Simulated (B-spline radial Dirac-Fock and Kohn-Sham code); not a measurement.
Two-hole binding energies of Pa

System: neutral protactinium, [Rn] 5f4 6d1 (an excited configuration).

Level of theory: Dirac-Fock (average of configuration) total-energy differences with a finite nucleus, the Breit interaction including its frequency dependence, and self-energy and vacuum-polarisation corrections; a radial B-spline solver. U is the two-hole binding energy less the two single-hole energies, the effective repulsion of the holes after relaxation. Each two-hole energy is an average over J within one jj subconfiguration.

```csv
holes,E(a) (eV),E(b) (eV),E(ab) (eV),U (eV)
1s⁻¹ 2p3/2⁻¹,112589.7,16726.0,129750.4,434.7
1s⁻¹ 3p3/2⁻¹,112589.7,4175.5,116902.8,137.6
2s⁻¹ 2p3/2⁻¹,21109.6,16726.0,38097.0,261.4
2p1/2⁻¹ 2p3/2⁻¹,20308.7,16726.0,37358.2,323.5
2p3/2⁻²,16726.0,16726.0,33751.6,299.6
2s⁻¹ 3p1/2⁻¹,21109.6,5005.9,26244.8,129.2
2p1/2⁻¹ 3d3/2⁻¹,20308.7,3605.3,24041.7,127.6
2p3/2⁻¹ 3d5/2⁻¹,16726.0,3438.2,20283.5,119.3
3d3/2⁻²,3605.3,3605.3,7304.9,94.3
3d5/2⁻²,3438.2,3438.2,6966.8,90.5
4f5/2⁻²,362.6,362.6,756.5,31.3
4f7/2⁻²,352.7,352.7,?,?
5p1/2⁻¹ 5p3/2⁻¹,243.4,193.7,451.1,14.1
5d3/2⁻¹ 5d5/2⁻¹,96.78,89.43,199.0,12.8
```

Task: Give the missing two-hole energy and U.

Result: E(ab) = 736.5 eV and U = 31.2 eV.

Values without a named source are computed, but for edge energies of neutral atoms, which are taken from tables.
